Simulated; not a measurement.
Q: Spin polarisation of the 4p3 shell in the bromine ion Br2+. Start: [Ar] 3d10 4s2 4p(up 1.5, down 1.5); electrons of 4p are moved from spin down to spin up, other shells keep equal spins. All-electron calculation, scalar-relativistic Kohn-Sham, BLYP, spin-polarised, spherical densities, finite nucleus; Fermi nuclear charge, rms radius of each element as measured or else 0.836 A^(1/3) + 0.57 fm. Program: a radial shooting solver on a logarithmic mesh with Libxc functionals. Estimate the energy gained and the exchange splitting at a moment of 3 Bohr magnetons.

A: At moment 3 the spin-polarisation energy is -2.058 eV and the 4p exchange splitting 2.635 eV, that is 0.878 eV per Bohr magneton; E = -I m^2/4 would give I = 0.915 eV.

Time and hardware: two timed runs behind this took 0.14 s of wall time each, on one thread (processor not recorded).
